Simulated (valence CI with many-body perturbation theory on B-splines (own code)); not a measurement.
**Es XLIX: key properties**

Computed by relativistic CI+MBPT: five valence electrons over a frozen Dirac-Fock core [Kr] 4d10, radial functions for each j: 7 s, 7 p, 7 d, 7 f, 4 g, 2 h, with the one-electron correlation potential Σ1 (screened to all orders), the two-electron term Σ2, the three-electron term Σ3, Breit, model QED; selected single and double excitations, second order for the rest, scaled by the run's own slope (own B-spline code, finite nucleus).

The last digits are not significant, and no measured levels were compared; by estimate large intervals hold to a few tenths of a per cent, small ones and those within an open d or f shell to about a per cent. Among the levels kept, up to 920 cm⁻¹ of a level comes from second order outside the variational space, and about a tenth of that is noise between levels of different J, which matters for small intervals. Only levels of the ground parity were solved; by the run's estimate the other parity begins above the list, which can be wrong where configurations are misplaced.

Levels are named by their leading jj configuration (3d3/2^4 stands for four electrons in 3d with j = 3/2), which in mixed levels can hold well under half, so a name can repeat and another be missing.

Rates and lifetimes use the calculated energies. Strong lines usually hold to 10 to 20 %, long lifetimes can be off by a factor of two.

Q: What is the ground level?

A: (4f5/2^5) J=5/2, composition 35 % 4f⁵ ⁴G° + 20 % 4f⁵ ²F° + 18 % 4f⁵ ⁶H°, g = 0.741.

Q: Name the longest-lived excited levels whose lifetime is computed, and their main decay.

A: (4f5/2^3 4f7/2^2) J=21/2 at 369260 cm⁻¹ lives 12.5 s, mostly by M1 to (4f5/2^3 4f7/2^2) J=19/2. The lifetime of (4f5/2^4 4f7/2) J=15/2 is too uncertain to give, and may be longer.

Q: How well does LS coupling describe the low levels?

A: Among the lowest 20 levels the leading LS term, summed over configurations, holds 30 % on average. For single configurations the figures are 30 % in LS and 90 % in jj coupling. Terms mix most in the J = 9/2 level at 236280 cm⁻¹, where the leading one holds 17 %.

Q: What is the ionisation energy?

A: 2546.3 eV; NIST lists 2490 ± 120 eV (theoretical).

Cost: the calculation behind this needed 5.1 min on one thread of Intel Xeon at 2.3 GHz. The host was shared with other jobs.
